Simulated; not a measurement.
CH$_{3}$AlF$_{2}$ (`F[CH2][AlH][F]`). The species carries charge 0 and has multiplicity 1.

Cartesian coordinates in Å:
```
F 1.141 1.511 -0.071
C 0.086 0.767 0.451
Al -0.180 -0.950 -0.486
F 0.810 -1.354 -1.738
H 0.279 0.608 1.520
H -0.821 1.386 0.404
H -1.315 -1.968 -0.080
```

(1) What are the harmonic wavenumbers in cm⁻¹ at PBE0-D4/def2-TZVP (finite differences of forces, unscaled)? (Best estimate.)

(2) Is this a minimum?

(3) Give the ideal-gas thermochemistry at 298.15 K and 1 bar (rigid rotor, harmonic oscillator; point group Cs, symmetry number 1).

(4) And at 400, 500, 600, 800 and 1000 K?

Results:

(1) Computed: 63, 115, 340, 388, 547, 665, 680, 863, 1061, 1244, 1280, 1450, 1956, 3007, 3049.

(2) Yes, all 15 modes are real.

(3) Zero-point energy 99.9 kJ/mol; H(298) − E = 117.1 kJ/mol; entropy 317.7 J/(mol·K), of which translation 163.5, rotation 106.8, vibration 47.3; G(298) − E = 22.4 kJ/mol. Modes under 100 cm⁻¹ are hindered rotations or soft bends, so the harmonic entropy is rough.

(4) 
| T (K) | H − E (kJ/mol) | S (J/mol/K) | G − E (kJ/mol) |
| --- | --- | --- | --- |
| 400 | 126.0 | 343.1 | -11.3 |
| 500 | 135.8 | 364.9 | -46.7 |
| 600 | 146.5 | 384.3 | -84.1 |
| 800 | 169.9 | 417.9 | -164.5 |
| 1000 | 195.2 | 446.2 | -251.0 |

Wall-clock times of runs on this molecule (7 atoms): PBE0-D4/def2-TZVP relaxation, 23 s; PBE0-D4/def2-TZVP vibrational analysis, 79 s. They ran on 2 threads of Arm Neoverse V1. The hosts were shared, and the program was a development build.
